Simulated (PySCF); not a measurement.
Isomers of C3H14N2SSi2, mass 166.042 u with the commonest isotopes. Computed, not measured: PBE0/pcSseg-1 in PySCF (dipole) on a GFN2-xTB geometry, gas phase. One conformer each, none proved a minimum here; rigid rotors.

Question: Order these by rotational constant B, largest first.
A. `[CH3:1][CH:2]([CH3:3])[SiH2:4][S:5][SiH:6]([NH2:7])[NH2:8]` with C1–C2–Si4–S5 -61°, C2–Si4–S5–Si6 -64°, Si4–S5–Si6–N7 69°, S5–Si6–N7–H 33° and 171°, S5–Si6–N8–H -67° and 66°
B. `[CH3:1][NH:2][Si@H:3]([S:4][SiH3:5])[N:6]([CH3:7])[CH3:8]` with C1–N2–Si3–S4 -172°, N2–Si3–S4–Si5 56°, N2–Si3–N6–C7 -56°
C. `[CH3:1][N:2]([SiH2:3][NH2:4])[SiH2:5][CH2:6][CH2:7][SH:8]` with C1–N2–Si3–N4 75°, N2–Si3–N4–H -174° and -33°, C1–N2–Si5–C6 -48°, N2–Si5–C6–C7 -155°, Si5–C6–C7–S8 -53°
D. `[CH3:1][CH:2]([CH3:3])[Si@@H:4]([SH:5])[NH:6][SiH2:7][NH2:8]` with C1–C2–Si4–S5 171°, C2–Si4–S5–H 180°, C2–Si4–N6–Si7 61°, Si4–N6–Si7–N8 161°, N6–Si7–N8–H 174° and -49°
E. `[CH3:1][S:2][SiH2:3][NH:4][SiH2:5][N:6]([CH3:7])[CH3:8]` with C1–S2–Si3–N4 180°, S2–Si3–N4–Si5 -170°, Si3–N4–Si5–N6 -161°, N4–Si5–N6–C7 43°

Answer: B (811.7 MHz), D (754.2 MHz), A (647.8 MHz), C (449.1 MHz), E (413.5 MHz).

Question: Order these by dipole moment, smallest first.
A. `[CH3:1][N:2]([SiH2:3][NH2:4])[SiH2:5][CH2:6][CH2:7][SH:8]` with C1–N2–Si3–N4 75°, N2–Si3–N4–H -174° and -33°, C1–N2–Si5–C6 -48°, N2–Si5–C6–C7 -155°, Si5–C6–C7–S8 -53°
B. `[CH3:1][CH:2]([CH3:3])[Si@@H:4]([SH:5])[NH:6][SiH2:7][NH2:8]` with C1–C2–Si4–S5 171°, C2–Si4–S5–H 180°, C2–Si4–N6–Si7 61°, Si4–N6–Si7–N8 161°, N6–Si7–N8–H 174° and -49°
C. `[CH3:1][NH:2][Si@H:3]([S:4][SiH3:5])[N:6]([CH3:7])[CH3:8]` with C1–N2–Si3–S4 -172°, N2–Si3–S4–Si5 56°, N2–Si3–N6–C7 -56°
D. `[CH3:1][S:2][SiH2:3][NH:4][SiH2:5][N:6]([CH3:7])[CH3:8]` with C1–S2–Si3–N4 180°, S2–Si3–N4–Si5 -170°, Si3–N4–Si5–N6 -161°, N4–Si5–N6–C7 43°
E. `[CH3:1][CH:2]([CH3:3])[SiH2:4][S:5][SiH:6]([NH2:7])[NH2:8]` with C1–C2–Si4–S5 -61°, C2–Si4–S5–Si6 -64°, Si4–S5–Si6–N7 69°, S5–Si6–N7–H 33° and 171°, S5–Si6–N8–H -67° and 66°

Answer: D (0.89 D), E (2.05 D), C (2.36 D), B (2.58 D), A (3.26 D).

Question: Order these by radius of gyration √(Σ m r²/M), smallest first.
A. `[CH3:1][NH:2][Si@H:3]([S:4][SiH3:5])[N:6]([CH3:7])[CH3:8]` with C1–N2–Si3–S4 -172°, N2–Si3–S4–Si5 56°, N2–Si3–N6–C7 -56°
B. `[CH3:1][N:2]([SiH2:3][NH2:4])[SiH2:5][CH2:6][CH2:7][SH:8]` with C1–N2–Si3–N4 75°, N2–Si3–N4–H -174° and -33°, C1–N2–Si5–C6 -48°, N2–Si5–C6–C7 -155°, Si5–C6–C7–S8 -53°
C. `[CH3:1][CH:2]([CH3:3])[SiH2:4][S:5][SiH:6]([NH2:7])[NH2:8]` with C1–C2–Si4–S5 -61°, C2–Si4–S5–Si6 -64°, Si4–S5–Si6–N7 69°, S5–Si6–N7–H 33° and 171°, S5–Si6–N8–H -67° and 66°
D. `[CH3:1][S:2][SiH2:3][NH:4][SiH2:5][N:6]([CH3:7])[CH3:8]` with C1–S2–Si3–N4 180°, S2–Si3–N4–Si5 -170°, Si3–N4–Si5–N6 -161°, N4–Si5–N6–C7 43°
E. `[CH3:1][CH:2]([CH3:3])[Si@@H:4]([SH:5])[NH:6][SiH2:7][NH2:8]` with C1–C2–Si4–S5 171°, C2–Si4–S5–H 180°, C2–Si4–N6–Si7 61°, Si4–N6–Si7–N8 161°, N6–Si7–N8–H 174° and -49°

Answer: A (2.352 Å), C (2.398 Å), E (2.427 Å), B (2.725 Å), D (2.830 Å).

```tsv
SMILES	point group	Ia (u·Å²)	Ib (u·Å²)	Ic (u·Å²)	κ	μa (D)	μb (D)	μc (D)
CN([SiH2]N)[SiH2]CCS	C1	176.79	1125.41	1162.99	-0.99	1.52	2.85	0.42
CC(C)[Si@@H](S)N[SiH2]N	C1	373.65	670.07	911.86	-0.50	2.53	0.11	0.50
CS[SiH2]N[SiH2]N(C)C	C1	136.66	1222.27	1300.63	-0.98	0.65	0.32	0.52
CC(C)[SiH2]S[SiH](N)N	C1	251.31	780.10	878.85	-0.90	0.70	1.87	0.49
CN[Si@H](S[SiH3])N(C)C	C1	319.72	622.65	894.58	-0.51	1.52	1.80	0.04
```

Time and hardware: 5 timed runs behind this (PBE0/pcSseg-1 NMR shielding; inputs of 22 atoms) took 2.2 to 3.1 min of wall time each (median 2.5 min), on one thread of Intel Xeon at 2.5 GHz. The hosts were shared with other jobs.
